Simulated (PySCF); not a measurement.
Someone meant to run M062X/6-31G*, TDA in PySCF on C2H6Mg, triplet, at a GFN2-xTB geometry (such geometries of metal compounds can be far from the true shape) (a higher spin typed on purpose: for a closed-shell molecule this is an excited state).

The PySCF input:
```python
from pyscf import gto, scf, dft, tdscf

mol = gto.Mole()
mol.atom = '''
    Mg    0.001680   -0.017201   -0.001091
    C     1.772397    0.275322   -1.458076
    H     2.446642   -0.561795   -1.311620
    H     2.234066    1.221102   -1.194400
    H     1.354390    0.291447   -2.459075
    C    -1.774269   -0.256156    1.459292
    H    -2.276271   -1.182485    1.200973
    H    -2.412755    0.608335    1.310449
    H    -1.355000   -0.285195    2.459472
'''
mol.basis = '6-31g*'
mol.charge = 0
mol.spin = 2
mol.verbose = 3
mol.build()

mf = dft.UKS(mol)
mf.xc = 'm062x'
mf.kernel()
td = mf.TDA()
td.nstate = 5
td.kernel()
td.analyze()
```

The log (banner, timings and long lists left out):

```
converged SCF energy = -279.64966071726  <S^2> = 2.0064755  2S+1 = 3.0043139
<class 'pyscf.tdscf.uks.TDA'> does not have attributes  nstate
Excitation energies (eV)
[1.24305669 1.24311918 1.6375059 ]

** Excitation energies and oscillator strengths **
Excited State   1:      1.24306 eV    997.41 nm  f=0.0838
Excited State   2:      1.24312 eV    997.36 nm  f=0.0838
Excited State   3:      1.63751 eV    757.15 nm  f=0.1391
```

Diagnose this run.

td.nstate is no attribute, so the default of three states ran. The run ends without an error and gives excitation energies of 1.24, 1.24, 1.64 eV, where the correct input gives 1.24, 1.24, 1.64, 3.62, 4.39 eV. Mend: td.nstates.
```diff
 td = mf.TDA()
-td.nstate = 5
+td.nstates = 5
 td.kernel()
```
